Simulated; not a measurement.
Reactions of FGeH$_{5}$O$_{2}$Si (`[OH][GeH2][SiH](O)F`).

Gas-phase electronic energies from the program, PBE0-D4/def2-TZVP geometries. CCSD(T)/CBS is the MP2 limit (def2-TZVPP, def2-QZVPP) plus CCSD(T) − MP2 in def2-TZVPP, frozen cores. This one scheme is used for every species. Functionals use def2-TZVPP. B3LYP here is the variant with VWN-RPA as its local correlation; programs differ in this. For Br, Ge outer-core shells are correlated without core-valence functions, which leaves a few kJ/mol of doubt a bond. Scalar relativity is left out up to krypton. One conformer a species, not always the lowest.

| reaction | B3LYP-D4 (kJ/mol) | ωB97M-V (kJ/mol) | CCSD(T)/CBS(def2) (kJ/mol) |
| --- | --- | --- | --- |
| `[OH][GeH2][SiH](O)F` + HBr → `[OH][GeH2][Br]` + `O[SiH2]F` | -90 | -94 | -93 |
| `[OH][GeH2][SiH](O)F` + NH₃ → `N[SiH](O)F` + `[OH][GeH3]` | -72 | -78 | -76 |
| `[OH][GeH2][SiH](O)F` + `N[Si](O)(F)F` → `O[SiH](F)N[Si](O)(F)F` + `[OH][GeH3]` | -83 | -88 | -86 |
| `[OH][GeH2][SiH](O)F` + `N[SiH](O)F` → `O[Si@@H](F)N[Si@@H](O)F` + `[OH][GeH3]` | -84 | -90 | -87 |
| `[OH][GeH2][SiH](O)F` + `C[NH][GeH3]` → `C[N]([GeH3])[SiH](O)F` + `[OH][GeH3]` | -85 | -92 | -91 |
| `[OH][GeH2][SiH](O)F` + `CN[SiH2]O` → `CN([SiH2]O)[SiH](O)F` + `[OH][GeH3]` | -78 | -84 | -83 |
| `[OH][GeH2][SiH](O)F` + `NCF` → `N[C@@H](F)[Si@@H](O)F` + `[OH][GeH3]` | 19 | 14 | 19 |

Largest T1 diagnostic: 0.012, for `[OH][GeH2][SiH](O)F`.

Wall-clock times of runs on species here (2 to 15 atoms): PBE0-D4/def2-TZVPP single point (16 runs), 0.4 to 12 s each on 2 to 4 threads, plus one NVIDIA H100 GPU for 4 of the runs; PBE0-D4/def2-TZVP vibrational analysis (11 runs), 3.5 s to 2.8 min each on 2 to 4 threads. They ran on various AMD EPYC, Arm Neoverse and Intel Xeon processors (where recorded). Some hosts and some GPUs were shared with other jobs. The program was a development build.
